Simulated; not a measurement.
Consider the redistribution: `C[Si](C)(C)[O][In]([Cl])[Cl]` + `[CH3][Zn][N]([SiH3])[SiH3]` → `[SiH3][N]([SiH3])[In]([Cl])[Cl]` + `[CH3][Zn][O][Si](C)(C)C`.

Computed with an electronic-structure code on PBE0-D4/def2-TZVP structures; ΔE is electronic, products minus reactants. CCSD(T)/CBS adds triple-zeta CCSD(T) − MP2 to the extrapolated MP2 energy (def2 sets, frozen cores). DFT in def2-TZVPP. B3LYP here is the variant with VWN-RPA as its local correlation; programs differ in this. HSE06 is defined as in plane-wave codes. def2 core potentials past Kr. For In outer-core shells are correlated without core-valence functions, which leaves a few kJ/mol of doubt a bond. Scalar relativity is left out up to krypton. One conformer a species, not always the lowest.

```json
{"level": "LDA (SPW92)", "ΔE (kJ/mol)": "-5.6", "difference from CCSD(T)/CBS": "3.2"}
{"level": "revPBE-D4", "ΔE (kJ/mol)": "-0.3", "difference from CCSD(T)/CBS": "8.5"}
{"level": "BLYP-D4", "ΔE (kJ/mol)": "-3.8", "difference from CCSD(T)/CBS": "5.0"}
{"level": "r2SCAN-D4", "ΔE (kJ/mol)": "-2.2", "difference from CCSD(T)/CBS": "6.6"}
{"level": "B97M-V", "ΔE (kJ/mol)": "0.7", "difference from CCSD(T)/CBS": "9.5"}
{"level": "PBE0-D4", "ΔE (kJ/mol)": "-3.8", "difference from CCSD(T)/CBS": "5.0"}
{"level": "B3LYP-D4", "ΔE (kJ/mol)": "-5.3", "difference from CCSD(T)/CBS": "3.5"}
{"level": "r2SCANh-D4", "ΔE (kJ/mol)": "-3.0", "difference from CCSD(T)/CBS": "5.8"}
{"level": "r2SCAN0-D4", "ΔE (kJ/mol)": "-4.2", "difference from CCSD(T)/CBS": "4.6"}
{"level": "BHLYP-D4", "ΔE (kJ/mol)": "-7.5", "difference from CCSD(T)/CBS": "1.3"}
{"level": "CAM-B3LYP-D4", "ΔE (kJ/mol)": "-6.6", "difference from CCSD(T)/CBS": "2.2"}
{"level": "ωB97X-V", "ΔE (kJ/mol)": "-5.5", "difference from CCSD(T)/CBS": "3.3"}
{"level": "ωB97M-V", "ΔE (kJ/mol)": "-5.4", "difference from CCSD(T)/CBS": "3.4"}
{"level": "B2PLYP", "ΔE (kJ/mol)": "-6.8", "difference from CCSD(T)/CBS": "2.0"}
{"level": "PBE-QIDH", "ΔE (kJ/mol)": "-6.4", "difference from CCSD(T)/CBS": "2.4"}
{"level": "PBE", "ΔE (kJ/mol)": "-2.6", "difference from CCSD(T)/CBS": "6.2"}
{"level": "revPBE", "ΔE (kJ/mol)": "-1.5", "difference from CCSD(T)/CBS": "7.3"}
{"level": "BLYP", "ΔE (kJ/mol)": "-4.5", "difference from CCSD(T)/CBS": "4.3"}
{"level": "r2SCAN", "ΔE (kJ/mol)": "-2.6", "difference from CCSD(T)/CBS": "6.2"}
{"level": "PBE0", "ΔE (kJ/mol)": "-4.3", "difference from CCSD(T)/CBS": "4.5"}
{"level": "r2SCANh", "ΔE (kJ/mol)": "-3.5", "difference from CCSD(T)/CBS": "5.3"}
{"level": "r2SCAN0", "ΔE (kJ/mol)": "-4.6", "difference from CCSD(T)/CBS": "4.2"}
{"level": "HSE06", "ΔE (kJ/mol)": "-4.2", "difference from CCSD(T)/CBS": "4.6"}
{"level": "BHLYP", "ΔE (kJ/mol)": "-7.3", "difference from CCSD(T)/CBS": "1.5"}
{"level": "CAM-B3LYP", "ΔE (kJ/mol)": "-7.1", "difference from CCSD(T)/CBS": "1.7"}
{"level": "LC-ωPBE", "ΔE (kJ/mol)": "-5.3", "difference from CCSD(T)/CBS": "3.5"}
{"level": "RPA@PBE/def2-TZVPP", "ΔE (kJ/mol)": "-7.0", "difference from CCSD(T)/CBS": "1.8"}
{"level": "HF/def2-SVP", "ΔE (kJ/mol)": "-7.2", "difference from CCSD(T)/CBS": "1.6"}
{"level": "MP2/def2-SVP", "ΔE (kJ/mol)": "-1.5", "difference from CCSD(T)/CBS": "7.3"}
{"level": "CCSD/def2-SVP", "ΔE (kJ/mol)": "-4.2", "difference from CCSD(T)/CBS": "4.6"}
{"level": "CCSD(T)/def2-SVP", "ΔE (kJ/mol)": "-2.8", "difference from CCSD(T)/CBS": "6.0"}
{"level": "HF/def2-TZVPP", "ΔE (kJ/mol)": "-7.4", "difference from CCSD(T)/CBS": "1.4"}
{"level": "MP2/def2-TZVPP", "ΔE (kJ/mol)": "-8.7", "difference from CCSD(T)/CBS": "0.1"}
{"level": "SCS-MP2/def2-TZVPP", "ΔE (kJ/mol)": "-8.7", "difference from CCSD(T)/CBS": "0.1"}
{"level": "CCSD/def2-TZVPP", "ΔE (kJ/mol)": "-8.3", "difference from CCSD(T)/CBS": "0.5"}
{"level": "CCSD(T)/def2-TZVPP", "ΔE (kJ/mol)": "-7.0", "difference from CCSD(T)/CBS": "1.8"}
{"level": "MP2/def2-QZVPP", "ΔE (kJ/mol)": "-10.0", "difference from CCSD(T)/CBS": "-1.2"}
{"level": "SCS-MP2/def2-QZVPP", "ΔE (kJ/mol)": "-9.7", "difference from CCSD(T)/CBS": "-0.9"}
{"level": "HF/CBS(def2)", "ΔE (kJ/mol)": "-8.3", "difference from CCSD(T)/CBS": "0.5"}
{"level": "CCSD/CBS(def2)", "ΔE (kJ/mol)": "-10.0", "difference from CCSD(T)/CBS": "-1.2"}
{"level": "CCSD(T)/CBS", "ΔE (kJ/mol)": "-8.8", "difference from CCSD(T)/CBS": "0"}
```

Largest T1 diagnostic among the species: 0.014.

At CCSD(T), def2-SVP lies +6.0 kJ/mol from the extrapolated value and def2-TZVPP +1.8 kJ/mol. Leaving LDA and LC-ωPBE aside and taking each functional with its dispersion term where it has one, the values spread over 8.2 kJ/mol, from BHLYP-D4 to B97M-V. LDA lies −3.0 kJ/mol from PBE without D4.

CCSD(T)/CBS has its own doubt, a few kJ/mol and more with outer-core shells, so smaller differences from it don't rank the levels.

Wall times of runs on species here (12 to 19 atoms): revPBE-D4/def2-TZVPP single point (4 runs), 2.5 to 6 s each on one NVIDIA H100 GPU, with 2 to 4 threads; PBE0-D4/def2-TZVPP single point (4 runs), 3.4 to 12 s each on one NVIDIA H100 GPU, with 2 to 4 threads; r2SCAN0-D4/def2-TZVPP single point (4 runs), 3.7 to 14 s each on one NVIDIA H100 GPU, with 2 to 4 threads; CAM-B3LYP-D4/def2-TZVPP single point (4 runs), 4.6 to 14 s each on one NVIDIA H100 GPU, with 2 to 4 threads; MP2/def2-QZVPP single point (2 runs), 4.4 to 17 s each on one NVIDIA H100 GPU, with 2 to 4 threads; PBE0-D4/def2-TZVP vibrational analysis (2 runs), 85 s to 2.1 min each on one NVIDIA H100 GPU, with 2 threads. The processor was AMD EPYC 7R13 (where recorded). Some hosts and some GPUs were shared, and the program was a development build.
